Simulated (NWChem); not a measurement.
CH6AlFO; SMILES of its parts CO.[F][AlH2]

```xyz
10

Al     0.6759    -0.8047    -0.0089
H      1.3977    -0.3739    -1.3656
H      1.4796    -1.2267     1.2942
F     -0.8562    -1.5266    -0.1934
C     -0.0899     2.1474    -0.1421
O     -0.3028     0.8695     0.4489
H     -0.2283     2.1111    -1.2333
H      0.9443     2.4380     0.0780
H     -0.7712     2.8834     0.3072
H     -1.2140     0.5567     0.3220
```
Atoms are numbered in this order, from 1.

Program: NWChem. Pople sets run with spherical d functions. STO-3G and 3-21G are far too small for this property and stand as cheap habits. Coordinates come from a PBE0/def2-SVP optimisation. Field at 589 nm.

```json
[
 {"level": "B3LYP/STO-3G", "isotropic polarisability (bohr³)": "19.9", "anisotropy (bohr³)": "5.9", "relative time": "1"},
 {"level": "B3LYP/6-31G*", "isotropic polarisability (bohr³)": "38.1", "anisotropy (bohr³)": "6.2", "relative time": "6"},
 {"level": "B3LYP/def2-SVP", "isotropic polarisability (bohr³)": "39.5", "anisotropy (bohr³)": "6.4", "relative time": "5"},
 {"level": "B3LYP/def2-SVPD", "isotropic polarisability (bohr³)": "49.7", "anisotropy (bohr³)": "7.6", "relative time": "20"},
 {"level": "B3LYP/aug-cc-pVDZ", "isotropic polarisability (bohr³)": "50.6", "anisotropy (bohr³)": "7.8", "relative time": "40"}
]
```

Times are rough ratios from one shared machine.
